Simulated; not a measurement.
Someone proposes this structure and relaxes it. ZrF3Cl, start shape: square planar, trans Cl/F, F/F.

```xyz
5

Zr    -0.0933     0.0000     0.0000
Cl     2.7794     0.0000     0.0000
F     -0.0933     2.4060     0.0000
F     -2.4993     0.0000     0.0000
F     -0.0933    -2.4060     0.0000
```
Charge 0, spin multiplicity 1.

Question: Does this structure survive relaxation with B3LYP (VWN5)/def2-TZVP with def2 ECPs, restricted as run, and what comes out?

Answer: After 7 energy evaluations the energy has fallen by 138.8 kcal/mol and the intended bonds are there, in a shape that is square planar, trans Cl/F, F/F. The end point (C2v): saddle of order 1 or more (164i, 35i cm⁻¹; values under 40i may be noise). The lowest imaginary mode moves mainly F3, F5, F4. The symmetry of the start probably held the run here.
Followed downhill from there, the structure relaxes by a further 48.9 kcal/mol and now the bonds are those of the previous point, in a shape that is tetrahedral (now against before: Cl–Zr 2.36 against 2.40 Å; sorted bond angles differing by up to 70°). The end point (C3v): minimum.

Final distances Zr1–Cl2 2.357 Å, Zr1–F3 1.901 Å, Zr1–F4 1.901 Å, Zr1–F5 1.901 Å; angles at Zr1 109, 109, 109, 110, 110, 110°.

Bonds are judged by distance (1.2 times the sum of covalent radii, 1.32 for bridging hydrogen, 1.5 where pieces are held stiffly; atoms across a flat four-ring of two O, N, S or halogen bridges, and doubly bridged s-block atoms, are not joined).
